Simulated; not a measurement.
Reaction (substitution at a C–Se bond): `C[Se]CC#N` + `N=C(N)O` → `CNC(=N)O` + `N#CC[SeH]`

Calculated with an electronic-structure code (gas phase, PBE0-D4/def2-TZVP geometries, no zero-point term in ΔE). CBS: MP2 limit from def2 TZ/QZ plus the TZ coupled-cluster correction, frozen cores. Functionals use def2-TZVPP. B3LYP here is the variant with VWN-RPA as its local correlation; programs differ in this. For Se outer-core shells are correlated without core-valence functions, which leaves a few kJ/mol of doubt a bond. Scalar relativity is left out up to krypton. Each species was taken in one conformer, which may not be the lowest.

```json
{"level": "PBE-D4", "ΔE (kcal/mol)": "8.7", "difference from CCSD(T)/CBS": "-0.1"}
{"level": "B3LYP-D4", "ΔE (kcal/mol)": "8.1", "difference from CCSD(T)/CBS": "-0.7"}
{"level": "ωB97M-V", "ΔE (kcal/mol)": "8.4", "difference from CCSD(T)/CBS": "-0.4"}
{"level": "B3LYP", "ΔE (kcal/mol)": "7.6", "difference from CCSD(T)/CBS": "-1.2"}
{"level": "MP2/def2-TZVPP", "ΔE (kcal/mol)": "9.8", "difference from CCSD(T)/CBS": "1.0"}
{"level": "HF/def2-QZVPP", "ΔE (kcal/mol)": "6.8", "difference from CCSD(T)/CBS": "-2.0"}
{"level": "MP2/def2-QZVPP", "ΔE (kcal/mol)": "9.9", "difference from CCSD(T)/CBS": "1.1"}
{"level": "SCS-MP2/def2-QZVPP", "ΔE (kcal/mol)": "9.1", "difference from CCSD(T)/CBS": "0.3"}
{"level": "MP2/CBS(def2)", "ΔE (kcal/mol)": "10.1", "difference from CCSD(T)/CBS": "1.3"}
{"level": "CCSD/CBS(def2)", "ΔE (kcal/mol)": "8.5", "difference from CCSD(T)/CBS": "-0.3"}
{"level": "CCSD(T)/CBS", "ΔE (kcal/mol)": "8.8", "difference from CCSD(T)/CBS": "0"}
```

Largest T1 diagnostic among the species: 0.013.

In def2-TZVPP, CCSD(T) changes the Hartree–Fock value by +1.7 kcal/mol (the triples alone add +0.4 kcal/mol) and MP2 changes it by +2.9 kcal/mol.

CCSD(T)/CBS has its own doubt, a few kJ/mol and more with outer-core shells, so smaller differences from it don't rank the levels.

Wall times of runs on species here (7 to 11 atoms): PBE-D4/def2-TZVPP single point (4 runs), 1.9 to 3.2 s each on 2 to 4 threads; B3LYP-D4/def2-TZVPP single point (4 runs), 2.7 to 7 s each on 2 to 4 threads; B97M-V/def2-TZVPP single point (2 runs), 6.5 to 11 s each on 2 threads; MP2/def2-QZVPP single point (4 runs), 15 to 45 s each on 2 to 4 threads; PBE0-D4/def2-TZVP relaxation (4 runs), 18 to 35 s each on 2 to 4 threads; CCSD(T)/def2-TZVPP single point (4 runs), 50 s to 4.2 min each on 2 to 4 threads. They ran on Arm Neoverse V1 or Arm Neoverse V2. The hosts were shared, so the times are rough. The program was a development build.
